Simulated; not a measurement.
The gradient vanishes at this geometry of C2H11NSi2.

```xyz
16

Si     2.3712    -0.0036     0.4286
C     -1.2782     1.3126    -0.1846
N     -1.2076    -0.7758     1.0969
C     -1.1032    -0.2045    -0.2584
Si     0.6071    -0.6889    -0.9680
H      2.2310     1.4363     0.8162
H      2.4323    -0.8289     1.6740
H      3.6742    -0.1568    -0.2961
H     -1.1976     1.7754    -1.1786
H     -0.5252     1.7679     0.4756
H     -2.2727     1.5681     0.2197
H     -1.1876    -1.7974     1.0662
H     -2.1012    -0.5120     1.5233
H     -1.8676    -0.6014    -0.9617
H      0.6647    -2.1843    -1.1100
H      0.7603    -0.1066    -2.3432
```
Charge 0, spin multiplicity 1.

Q: Is this stationary point a minimum or a saddle point for PBE/def2-TZVP, restricted as run? Give the evidence from the Hessian.

A: Minimum. Modes (cm⁻¹): 41, 90, 102, 201, 237, 266 (the lowest ones). Another start of this set ends 50.6 kcal/mol lower at this level (C[SiH2]N[SiH2]C; C1).
